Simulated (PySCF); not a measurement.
Theory: delta-SCF UKS SCAN, pcX-2 on the ionised atom, pcseg-1 elsewhere, spin-free X2C (PySCF). Geometries: PBE0-D3(BJ)/def2-SVP; isolated species, one conformer each. Values against the vacuum level. 2p3/2 and 2p1/2 are the ΔSCF energy of one spin-free 2p hole plus the eigenvalues of a spin–orbit and ligand-field matrix of the shell.

(1) Order these sites by rising C 1s binding energy.
A. C4 in `[PH3+:1][SiH2:2][CH2:3][CH2:4][CH2:5][Cl:6]`
B. C3 in `[CH3:1][S:2][c:3]1[cH:4][n:5][c:6]([CH3:7])[p:8][cH:9]1`
C. Carbon in `FC(F)(F)[SiH]([SiH3])[SiH3]`
D. C7 in `[CH3:1][C:2](=[O:3])[O:4][CH2:5][S@@+:6]([CH3:7])[AlH3-:8]`

(2) Rank by computed Si 1s binding energy, lowest first.
A. Silicon in `[SiH2]1[SiH2][SiH2][SiH2]1`
B. Silicon in `[PH3+][SiH2]CCCCl`
C. Si6 in `[F:1][C:2]([F:3])([F:4])[SiH:5]([SiH3:6])[SiH3:7]`
D. Silicon in `[GeH3][SiH2]P`

(3) Order these sites by rising Si 2p3/2 binding energy.
A. Silicon in `[PH3+][SiH2]CCCCl`
B. Si6 in `[F:1][C:2]([F:3])([F:4])[SiH:5]([SiH3:6])[SiH3:7]`
C. Silicon in `[SiH2](P)[GeH3]`
D. Silicon in `[SiH2]1[SiH2][SiH2][SiH2]1`

Answers

(1) B (291.14 eV), D (291.97 eV), A (295.04 eV), C (297.24 eV).

The highest is bonded to 3 F and Si, the lowest to S and 2 C (aromatic in the SMILES); the range is 6.10 eV.

(2) A (1845.77 eV), D (1846.28 eV), C (1846.54 eV), B (1851.54 eV).

The highest is bonded to C, 2 H and P in a species of charge +1, the lowest to 2 H and 2 Si; the range is 5.77 eV.

(3) D (106.10 eV), C (106.55 eV), B (106.82 eV), A (111.73 eV).

The highest is bonded to C, 2 H and P in a species of charge +1, the lowest to 2 H and 2 Si; the range is 5.63 eV.

1 of these hole states is spin-contaminated (⟨S²⟩ 0.86, against 0.75; counted from 0.85) and less certain.

Time and hardware: 6 timed runs behind this (inputs of 10 to 19 atoms) took 16 s to 4.6 min of wall time each (median 2.3 min), on one thread of various Arm Neoverse and Intel Xeon processors (where recorded). Some hosts were shared with other jobs.
